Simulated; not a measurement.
Reactions of BH9Si3, SMILES `[SiH3]B([SiH3])[SiH3]`.

Computed with an electronic-structure code on PBE0-D4/def2-TZVP structures; ΔE is electronic, products minus reactants. CBS: MP2 limit from def2 TZ/QZ plus the TZ coupled-cluster correction, frozen cores. This one scheme is used for every species. Functionals use def2-TZVPP. B3LYP here is the variant with VWN-RPA as its local correlation; programs differ in this. Elements past krypton have def2 core potentials. For Ga, Ge, In, Mg outer-core shells are correlated without core-valence functions, which leaves a few kJ/mol of doubt a bond. Scalar relativity is left out up to krypton. One conformer a species, not always the lowest. Close contacts that the SMILES don't draw, and that count in the energies: Al···F 1.96 Å in `F[CH](F)[AlH2]`; Al···F 1.99 Å in `F[CH](F)[AlH][SiH3]`; H···Al 2.01 Å in `[AlH2][S][AlH][SiH3]`.

```
                                                                                                             reaction  HF/CBS(def2) (kJ/mol)  B2PLYP (kJ/mol)  PBE-D4 (kJ/mol)  B3LYP-D4 (kJ/mol)
`[SiH3]B([SiH3])[SiH3]` + `[SiH3][GeH2][GeH2][SiH2][GeH3]` → `[SiH3][SiH2][GeH2][GeH2][SiH2][GeH3]` + `[SiH3]B[SiH3]`                     -7               -8              -10                -10
                           `[SiH3]B([SiH3])[SiH3]` + `[OH][Mg][O][SiH3]` → `[SiH3][O][Mg][O][SiH3]` + `[SiH3]B[SiH3]`                   -158             -127              -94               -117
               `[SiH3]B([SiH3])[SiH3]` + `[OH][In]([Cl])[O][SiH3]` → `[SiH3][O][In]([Cl])[O][SiH3]` + `[SiH3]B[SiH3]`                   -140             -106              -70                -98
                                          `[SiH3]B([SiH3])[SiH3]` + `N=C=C(O)F` → `OC(F)=C=N[SiH3]` + `[SiH3]B[SiH3]`                    -76              -57              -30                -49
                         `[SiH3]B([SiH3])[SiH3]` + `[OH][Ga]([OH])[SH]` → `[OH][Ga]([SH])[O][SiH3]` + `[SiH3]B[SiH3]`                   -135             -106              -72                -99
                                 `[SiH3]B([SiH3])[SiH3]` + `F[CH](F)[AlH2]` → `F[CH](F)[AlH][SiH3]` + `[SiH3]B[SiH3]`                    -12               -8               -6                 -4
                                            `[SiH3]B([SiH3])[SiH3]` + `C[SiH2]O` → `C[SiH2]O[SiH3]` + `[SiH3]B[SiH3]`                   -143             -113              -79               -106
                                      `[SiH3]B([SiH3])[SiH3]` + `BN[SiH2]Cl` → `BN([SiH3])[SiH2]Cl` + `[SiH3]B[SiH3]`                    -56              -40              -19                -37
                               `[SiH3]B([SiH3])[SiH3]` + `[AlH2][S][AlH2]` → `[AlH2][S][AlH][SiH3]` + `[SiH3]B[SiH3]`                      5               -8              -22                 -8
                          `[SiH3]B([SiH3])[SiH3]` + `O[SiH2][NH][AlH2]` → `[AlH2][NH][SiH2]O[SiH3]` + `[SiH3]B[SiH3]`                   -141             -112              -78               -106
```

Problem. Give the CCSD(T)/CBS values in the same order. (Estimate.)

Solution. The program gave: -10, -124, -100, -47, -99, -5, -105, -40, -13, -104 kJ/mol.

Largest T1 diagnostic: 0.015, for `[OH][In]([Cl])[O][SiH3]`.

Wall-clock times of runs on species here (7 to 20 atoms): PBE-D4/def2-TZVPP single point (22 runs), 1.4 to 17 s each on 2 to 6 threads, plus one NVIDIA H100 GPU for 2 of the runs; PBE0-D4/def2-TZVPP single point (22 runs), 1.6 to 18 s each on 2 to 6 threads, plus one NVIDIA H100 GPU for 2 of the runs; B3LYP-D4/def2-TZVPP single point (22 runs), 2.4 to 25 s each on 2 to 6 threads, plus one NVIDIA H100 GPU for 2 of the runs; PBE0-D4/def2-TZVP relaxation (22 runs), 12 s to 3.7 min each on 2 to 6 threads, plus one NVIDIA H100 GPU for 3 of the runs; CCSD(T)/def2-TZVPP single point (22 runs), 9 s to 10 min each on 2 to 6 threads, plus one NVIDIA H100 GPU for 5 of the runs; PBE0-D4/def2-TZVP vibrational analysis (16 runs), 53 s to 6.1 min each on 2 to 4 threads. They ran on various AMD EPYC, Arm Neoverse and Intel Xeon processors (where recorded). Some hosts and some GPUs were shared with other jobs. The program was a development build.
